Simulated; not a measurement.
The numbers below are computed, except where a source is named.
Question: Level of theory: scalar-relativistic Kohn-Sham, LDA (Slater exchange, Perdew-Wang correlation), spin-polarised, spherical densities, finite nucleus; open shells are filled with parallel spins first (spin-orbit coupling, left out, can overturn this in heavy ions); Fermi nuclear charge, rms radius of each element as measured or else 0.836 A^(1/3) + 0.57 fm (a radial shooting solver on a logarithmic mesh with Libxc functionals). Response by self-consistent Sternheimer equations with the Hartree and adiabatic LDA kernel, the relativistic mass of each level held fixed and spin-orbit coupling left out. For heavy and open-shell atoms this level of theory can miss by tens of per cent. Estimate the static dipole polarisabilities of No+ ([Rn] 5f14 7s1) and Re3+ ([Xe] 4f14 5d4) and the C6 coefficients of the three pairs.

Answer: alpha = 41.62 and 7.460 bohr^3; C6 = 341.7 (No+-No+), 105.6 (No+-Re3+), 40.64 (Re3+-Re3+) hartree bohr^6.

Of two timed runs behind this, the shorter took 2.8 s of wall time and the longer 8.8 s, on one thread (processor not recorded).
